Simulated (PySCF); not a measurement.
Does the answer move with the share of exact exchange?

Species: C5H6O2.
InChI=1S/C5H6O2/c6-4-5-2-1-3-7-5/h1-3,6H,4H2

Torsions of this conformer, `[OH:1][CH2:2][c:3]1[cH:4][cH:5][cH:6][o:7]1`: O1–C2–C3–C4 -115°, H–O1–C2–C3 -55°.

PySCF, pcSseg-1 basis, density fitting, gas phase, PBE0-D3(BJ)/def2-SVP geometry. One functional is left out:

| functional | exact exchange (%) | HOMO energy (eV) | LUMO energy (eV) | dipole moment (D) |
| --- | --- | --- | --- | --- |
| B97-D | 0 | -5.56 | -0.79 | 1.545 |
| BP86 | 0 | -5.74 | -0.97 | 1.533 |
| B3LYP | 20 | -6.47 | -0.14 | 1.638 |
| B97-2 | 21 | -6.44 | 0.02 | 1.625 |
| BHandHLYP | 50 | -7.55 | 1.15 | 1.758 |

Problem. Predict the row of PBE0 (25 % exact exchange) by straight lines through the other rows, and check it.

Solution. 
```tsv
property	line	computed	computed − line	B97-2 (21 %), for comparison
HOMO energy (eV)	-6.61	-6.69	-0.08	-6.44
LUMO energy (eV)	0.13	0.08	-0.05	0.02
dipole moment (D)	1.650	1.635	-0.015	1.625
```

Cost: 6 timed runs behind this (inputs of 13 atoms) took 10 to 21 s of wall time each (median 13 s), on one thread (processor not recorded). For example: PBE0/pcSseg-1 NMR shielding, 10 s; BP86/pcSseg-1 NMR shielding, 21 s. The times give a sense of scale, and aren't a controlled comparison.
